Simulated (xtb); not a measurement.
Si(Cl)2(Me)(OH) (CH4Cl2OSi), SMILES C[Si](O)(Cl)Cl. All values are semi-empirical tight-binding results from xtb (GFN2-xTB unless named), good for trends rather than for accurate numbers. Geometry: GFN2-xTB. One conformer was computed; it need not be the lowest.

Optimised geometry:

Bonds (Å): C1–Si2 1.890, C1–H6 1.085, C1–H7 1.086, C1–H8 1.086, Si2–O3 1.620, Si2–Cl4 2.027, Si2–Cl5 2.027, O3–H9 0.955. Bond angles (°): Si2–C1–H6 110.8, Si2–C1–H7 111.6, Si2–C1–H8 110.8, H6–C1–H7 107.9, H6–C1–H8 107.7, H7–C1–H8 107.8, C1–Si2–O3 105.3, C1–Si2–Cl4 111.9, C1–Si2–Cl5 112.0, O3–Si2–Cl4 109.7, O3–Si2–Cl5 109.7, Cl4–Si2–Cl5 108.1, Si2–O3–H9 124.5.
Charge 0, spin multiplicity 1.

Computed properties:
```json
{
  "point_group_as_xtb_finds_it": "Cs",
  "orbital_gap": "7.21 eV",
  "dipole_moment": "1.69 D",
  "zero_point_energy": "33.4 kcal/mol",
  "G − E(el) at 298.15 K (modified RRHO)": "12.6 kcal/mol",
  "static polarisability (D4 model)": "76.3 bohr³",
  "solvation energy, GFN2-xTB/ALPB(water)": "-6.2 kcal/mol",
  "solvation energy, GFN2-xTB/ALPB(thf)": "-9.4 kcal/mol"
}
```

Computed atomic charges and the Wiberg bond orders between heavy atoms:
charges (e) C1 -0.19, Si2 0.60, O3 -0.44, Cl4 -0.23, Cl5 -0.23, H6 0.06, H7 0.05, H8 0.06, H9 0.33. Bond orders C1–Si2 0.89, Si2–O3 1.21, Si2–Cl4 1.04, Si2–Cl5 1.04.
